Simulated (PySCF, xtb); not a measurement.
3,4-difluoro-2H-oxete (C3H2F2O), SMILES FC1=C(F)OC1.

Harmonic wavenumbers (cm⁻¹) from GFN2-xTB in xtb at its own minimum, in rising order: 262, 270, 284, 445, 491, 676, 769, 941, 1002, 1052, 1073, 1169, 1255, 1314, 1419, 1839, 3004, 3007.

Q: What does PySCF with PBE-D3(BJ)/def2-SVP give at its own minimum? (An estimate is asked for; the answer gives what the named calculation found.)

A: 237, 275, 293, 479, 555, 694, 757, 882, 965, 1054, 1073, 1167, 1283, 1377, 1421, 1834, 3005, 3078. Paired by order, the mean absolute difference is 24 cm⁻¹ and the zero-point energies are 29.0 and 29.2 kcal/mol.
